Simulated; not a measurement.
Reactions of `[SiH3][SiH]1OC[SiH2]1`.

Program: an electronic-structure code. Geometries: PBE0-D4/def2-TZVP. ΔE: electronic, gas phase. CBS: MP2 limit from def2 TZ/QZ plus the TZ coupled-cluster correction, frozen cores. This one scheme is used for every species. DFT in def2-TZVPP. For Br, Ge, Se outer-core shells are correlated without core-valence functions, which leaves a few kJ/mol of doubt a bond. Scalar relativity is left out up to krypton. One conformer a species, not always the lowest.

| reaction | PBE-D4 (kcal/mol) | r2SCAN-D4 (kcal/mol) | CCSD/CBS(def2) (kcal/mol) |
| --- | --- | --- | --- |
| `[SiH3][SiH]1OC[SiH2]1` + `N[SiH](F)Br` → `F[SiH](Br)N[SiH3]` + `C1O[SiH2][SiH2]1` | -7.1 | -10.3 | -12.9 |
| `[SiH3][SiH]1OC[SiH2]1` + `O[SiH]` → `[SiH]O[SiH3]` + `C1O[SiH2][SiH2]1` | -15.3 | -19.6 | -22.9 |
| `[SiH3][SiH]1OC[SiH2]1` + `[NH2][AlH2]` → `[AlH2][NH][SiH3]` + `C1O[SiH2][SiH2]1` | -6.7 | -10.1 | -12.5 |
| `[SiH3][SiH]1OC[SiH2]1` + HBr → `[SiH3]Br` + `C1O[SiH2][SiH2]1` | -16.8 | -19.9 | -22.1 |
| `[SiH3][SiH]1OC[SiH2]1` + `N=C(N)[SeH]` → `N=C(N)[Se][SiH3]` + `C1O[SiH2][SiH2]1` | -11.3 | -13.2 | -14.6 |
| `[SiH3][SiH]1OC[SiH2]1` + `O=[CH][GeH3]` → `O=[CH][GeH2][SiH3]` + `C1O[SiH2][SiH2]1` | -3.3 | -4.1 | -4.6 |

(1) Give the CCSD(T)/CBS values in the same order. (An estimate is asked.)

Largest T1 diagnostic: 0.016, for `O[SiH]`.

## Answers

(1) The calculation gave: -12.4, -21.7, -11.9, -21.3, -14.6, -4.5 kcal/mol.

Wall times of runs on species here (2 to 13 atoms): PBE-D4/def2-TZVPP single point (14 runs), 0.4 to 11 s each; PBE0-D4/def2-TZVP vibrational analysis (11 runs), 3.5 s to 3.1 min each. They ran on 2 to 4 threads of various AMD EPYC, Arm Neoverse and Intel Xeon processors (where recorded). Some hosts were shared with other jobs. The program was a development build.
